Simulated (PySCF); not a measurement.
A GIAO shielding run with PySCF 2.14 (density fitting, non-relativistic, gas phase) on SMILES [CH2]1=[CH2]->[Cu+]<-12<-[CH2]=[CH2]->2, [C₄H₈Cu]+:

```
$ OMP_NUM_THREADS=1 python probes_run.py task.json out

{"job": {"kind": "nmr", "xc": "PBE", "basis": {"default": "pcSseg-1", "Cu": "pcSseg-2"}, "pop": false}, "charge": 1, "multiplicity": 1}
Cu     0.029420    -0.043740     0.002215
C     -0.229400     0.598377     2.023107
C      0.224610    -0.684253     2.027695
H      0.459434     1.447606     2.113474
H     -1.301199     0.825712     2.077835
H     -0.467000    -1.533710     2.087284
H      1.293472    -0.911012     2.126222
C     -0.632808    -0.200665    -2.023818
C      0.640433     0.277652    -2.021984
H     -0.839668    -1.271056    -2.145470
H     -1.493911     0.478308    -2.052304
H      0.845275     1.355061    -2.049654
H      1.501963    -0.390379    -2.142392
```

Hardware: 1 thread of an Arm Neoverse V1, shared host.

Q: How large is the calculation?

A: 60 electrons, 181 basis functions and 854 auxiliary functions.

Q: How long does it take, and how much memory does it need?

A: 35 s of wall time, with 19 SCF cycles; peak memory 1 GiB. Times on a shared host scatter by some tens of per cent.

Q: And these other runs on the same molecule and hardware: GIAO shielding at B3LYP/pcSseg-1 (pcSseg-2 on Cu); GIAO shielding at PBE0/pcSseg-1 (pcSseg-2 on Cu); spin–spin coupling at PBE/pcJ-1 (pcSseg-1 on Cu)?

A: B3LYP/pcSseg-1 (pcSseg-2 on Cu): 181 functions, 21 s; PBE0/pcSseg-1 (pcSseg-2 on Cu): 181 functions, 31 s; PBE/pcJ-1 (pcSseg-1 on Cu): 233 functions, 42 s.
